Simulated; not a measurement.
The numbers below are computed, except where a source is named.
Nb+, 40 electrons, occupied as [Kr] 4d4.

Code: a radial shooting solver on a logarithmic mesh with Libxc functionals. Model: Dirac Kohn-Sham, LDA (Slater exchange, Perdew-Zunger correlation), spin-unpolarised, spherical densities, finite nucleus; open shells are shared between the two j in proportion to 2j + 1; Fermi nuclear charge, rms radius 4.324 fm.

Energy parts (eV):
part                       energy
total                 -103831.572
kinetic                107445.499
electron-nucleus      -250605.810
Hartree                 42447.329
exchange-correlation    -3118.590

Orbitals (lengths in bohr, moments of r in powers of bohr; r(max) is where P^2 peaks; r(90%) holds 90 % of the orbital's charge):
| orbital | occ. | eigenvalue (eV) | <r> | r(90%) | r(max) | <r^2> |
|---|---|---|---|---|---|---|
| 1s1/2 | 2 | -18779.17 | 0.03613 | 0.0647 | 0.02352 | 0.001761 |
| 2s1/2 | 2 | -2632.425 | 0.1579 | 0.244 | 0.1335 | 0.02945 |
| 2p1/2 | 2 | -2418.172 | 0.1347 | 0.220 | 0.1039 | 0.02227 |
| 2p3/2 | 4 | -2322.556 | 0.1392 | 0.226 | 0.1076 | 0.02364 |
| 3s1/2 | 2 | -444.0329 | 0.4439 | 0.657 | 0.3962 | 0.2260 |
| 3p1/2 | 2 | -363.3005 | 0.4392 | 0.666 | 0.3834 | 0.2249 |
| 3p3/2 | 4 | -347.7943 | 0.4498 | 0.681 | 0.3927 | 0.2357 |
| 3d3/2 | 4 | -204.6302 | 0.4313 | 0.692 | 0.3323 | 0.2245 |
| 3d5/2 | 6 | -201.7408 | 0.4348 | 0.698 | 0.3350 | 0.2281 |
| 4s1/2 | 2 | -64.9304 | 1.159 | 1.69 | 1.030 | 1.525 |
| 4p1/2 | 2 | -42.5765 | 1.282 | 1.91 | 1.104 | 1.889 |
| 4p3/2 | 4 | -40.4465 | 1.314 | 1.96 | 1.130 | 1.986 |
| 4d3/2 | 1.6 | -9.6518 | 2.049 | 3.34 | 1.491 | 5.150 |
| 4d5/2 | 2.4 | -9.4838 | 2.073 | 3.38 | 1.506 | 5.268 |
| 5s1/2 | 0 | -9.7322 | 3.344 | 4.90 | 2.904 | 12.65 |
| 5p1/2 | 0 | -6.0345 | 4.162 | 6.15 | 3.570 | 19.68 |
| 5p3/2 | 0 | -5.8607 | 4.251 | 6.28 | 3.653 | 20.52 |

The highest occupied level is 4d5/2 at -9.484 eV. The configuration is held as typed, so some empty levels lie below it. For comparison, the ionisation energy in NIST's Atomic Spectra Database is 14.320 eV (semi-empirical). In exact Kohn-Sham theory the highest level is minus the ionisation energy, but local and semilocal functionals leave it too shallow, through self-interaction and a potential that decays too fast; potentials with the right tail come closer.

Beside tabulated values, note that spin-unpolarised runs miss the spin-polarisation part of the exchange energy of open shells.

Timing: the calculation behind this needed 0.21 s on one thread (processor not recorded).
